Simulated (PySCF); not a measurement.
Vertical excitation energies

Compound: ZnMe2(en), C4H14N2Zn (singlet state).
SMILES: `[CH3][Zn]1([CH3])<-[NH2]CC[NH2]->1`

Level of theory: PySCF 2.14.0, density-fitted response routines, TDDFT PBE0/def2-SVPD, vertical, gas phase, core orbitals frozen in the response. Isolated species at its PBE0-D3(BJ)/def2-SVP geometry, gas phase.

Problem. Predict the UV-vis stick spectrum at this level.

Solution. 

```
state  λ (nm)  E (eV)       f  |μ| (D)   main configurations (H = HOMO, L = LUMO)
   S1   250.6    4.95   0.028     1.23                                  H→L (97%)
   S2   232.5    5.33  0.0012     0.24                   H-1→L (80%), H→L+2 (16%)
   S3   231.4    5.36  0.0002     0.11                                H→L+1 (95%)
   S4   220.5    5.62  0.0005     0.16                   H→L+2 (82%), H-1→L (16%)
   S5   213.1    5.82   0.044     1.42                              H-1→L+1 (97%)
   S6   210.0    5.90   0.089     1.99                 H→L+3 (76%), H-1→L+2 (16%)
   S7   204.3    6.07   0.017     0.87                 H-1→L+2 (80%), H→L+3 (18%)
   S8   196.0    6.33   0.031     1.14                              H-1→L+3 (92%)
   S9   193.1    6.42   0.052     1.46                   H→L+4 (69%), H→L+5 (25%)
  S10   190.7    6.50  0.0050     0.45                   H→L+5 (68%), H→L+4 (24%)
  S11   180.0    6.89   0.019     0.85  H-1→L+4 (62%), H-1→L+5 (13%), H→L+7 (10%)
  S12   179.3    6.91  0.0041     0.40                 H-2→L (49%), H-1→L+5 (40%)
  S13   177.4    6.99  0.0077     0.54                                H→L+6 (95%)
  S14   176.2    7.04   0.034     1.13  H-2→L (37%), H-1→L+4 (28%), H-1→L+5 (24%)
  S15   175.4    7.07   0.044     1.29                 H→L+7 (78%), H-1→L+5 (16%)
```

Triplets, Tamm–Dancoff:

```json
{"state": "T1", "E (eV)": "4.85", "λ (nm)": "255.6", "main configurations (H = HOMO, L = LUMO)": "H→L (92%)"}
{"state": "T2", "E (eV)": "5.22", "λ (nm)": "237.6", "main configurations (H = HOMO, L = LUMO)": "H-1→L (80%), H→L+2 (14%)"}
{"state": "T3", "E (eV)": "5.32", "λ (nm)": "233.1", "main configurations (H = HOMO, L = LUMO)": "H→L+1 (96%)"}
{"state": "T4", "E (eV)": "5.55", "λ (nm)": "223.2", "main configurations (H = HOMO, L = LUMO)": "H→L+2 (82%), H-1→L (15%)"}
```

The lowest singlet comes at 251 nm (477 kJ/mol) in the ultraviolet; it is weak; its leading configuration is HOMO→LUMO (97%). The strongest level in the table is S6 at 5.90 eV (210 nm, f = 0.089). For S1 the Löwdin share of zinc is 17% in HOMO and 10% in LUMO. Orbital energies (eV): HOMO-3 -9.17, HOMO-2 -8.04, HOMO-1 -6.23, HOMO -5.73, LUMO 0.09, LUMO+1 0.61, LUMO+2 0.77. The oscillator strengths of these states sum to 0.378; summed over the whole spectrum of an exact calculation they would give the number of electrons, 82 (Thomas–Reiche–Kuhn). Weighted by f, the mean energy of these states is 6.26 eV. Only the lowest 15 singlets were computed, as vertical energies without vibronic structure.

Timing: the TDDFT PBE0/def2-SVPD run behind this (21 atoms in its input) took 28 s of wall time on 2 threads of AMD EPYC 9R45, with a peak memory of 1.6 GiB. The host was shared, so the time is rough.
